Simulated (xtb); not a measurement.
CH₆AlNO, SMILES [CH3][Al]([NH2])[OH]. All values are semi-empirical tight-binding results from xtb (GFN2-xTB unless named), good for trends rather than for accurate numbers. Coordinates come from a GFN2-xTB optimisation. One conformer was computed; it need not be the lowest.

Optimised geometry:

```xyz
10

Al    -0.0537    -0.0062     0.0394
C      1.7904    -0.3369    -0.6366
H      2.0457    -1.3976    -0.6090
H      2.5364     0.1792    -0.0301
H      1.9090     0.0095    -1.6626
O     -0.5153    -0.6702     1.4728
H     -0.8027    -1.0393     2.2942
N     -1.2054     1.0044    -0.8751
H     -2.1461     1.2282    -0.5809
H     -1.0261     1.4526    -1.7607
```
Charge 0, spin multiplicity 1.

For metal compounds this method's bond lengths and energies can be far off.

Computed properties:
- orbital gap: 4.30 eV
- zero-point energy: 44.6 kcal/mol
- G − E(el) at 298.15 K (modified RRHO): 25.3 kcal/mol

Q: Give the atomic charges and the Wiberg bond orders between heavy atoms. (Estimate from the structure and the level; the computed values follow.)

A: charges (e) Al1 0.31, C2 -0.19, H3 0.05, H4 0.05, H5 0.04, O6 -0.47, H7 0.30, N8 -0.41, H9 0.16, H10 0.16. Bond orders Al1–C2 1.01, Al1–O6 1.35, Al1–N8 1.26.
